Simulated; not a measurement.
Someone proposes this structure and relaxes it. Ge2H6Si2, drawn as [GeH][Si@@H]1[SiH2][GeH2]1.

```xyz
10

Ge     2.7208    -0.2203     0.0854
Ge    -0.8162     1.2351    -0.2190
Si    -0.9302    -1.0890    -0.1935
Si     0.6147    -0.0995     1.0331
H      2.5787    -0.2249    -1.4580
H     -0.1607     1.8256    -1.4933
H     -1.9175     1.9338     0.6185
H     -0.4239    -1.7063    -1.4283
H     -2.0795    -1.6031     0.5660
H      0.4139    -0.0515     2.4890
```
Charge 0, spin multiplicity 1.

Question: Describe the outcome of relaxing it with PBE/def2-TZVP, restricted.

Answer: After 24 energy evaluations the energy has fallen by 27.2 kcal/mol and it rearranges. Against the intended bonding: Newly counted as bonds: Ge1–Ge2 (3.84 → 2.73 Å). The end point (C1): minimum.

Final geometry:
Distances (Å): Ge1–Ge2 2.733, Ge1–Si4 2.392, Ge1–H5 1.611, Ge2–Si3 2.435, Ge2–Si4 2.542, Ge2–H6 1.541, Ge2–H7 1.541, Si3–Si4 2.315, Si3–H8 1.493, Si3–H9 1.496, Si4–H10 1.516; angles (°): Ge2–Ge1–Si4 59.0, Ge2–Ge1–H5 80.5, Si4–Ge1–H5 87.5, Ge1–Ge2–Si3 102.7, Ge1–Ge2–Si4 53.8, Ge1–Ge2–H6 92.5, Ge1–Ge2–H7 117.7, Si3–Ge2–Si4 55.4, Si3–Ge2–H6 108.8, Si3–Ge2–H7 117.8, Si4–Ge2–H6 128.2, Si4–Ge2–H7 116.4, H6–Ge2–H7 114.0, Ge2–Si3–Si4 64.7, Ge2–Si3–H8 109.9, Ge2–Si3–H9 121.3, Si4–Si3–H8 118.1, Si4–Si3–H9 121.8, H8–Si3–H9 112.6, Ge1–Si4–Ge2 67.2, Ge1–Si4–Si3 118.3, Ge1–Si4–H10 113.0, Ge2–Si4–Si3 60.0, Ge2–Si4–H10 93.4, Si3–Si4–H10 100.0.

Another start of this set ends 5.31 kcal/mol lower at this level (bonds 1 Ge–Ge, 2 Ge–H, 4 Ge–Si, 4 H–Si; Cs). Bonds are judged by distance (1.2 times the sum of covalent radii, 1.32 for bridging hydrogen, 1.5 where pieces are held stiffly; atoms across a flat four-ring of two O, N, S or halogen bridges, and doubly bridged s-block atoms, are not joined).
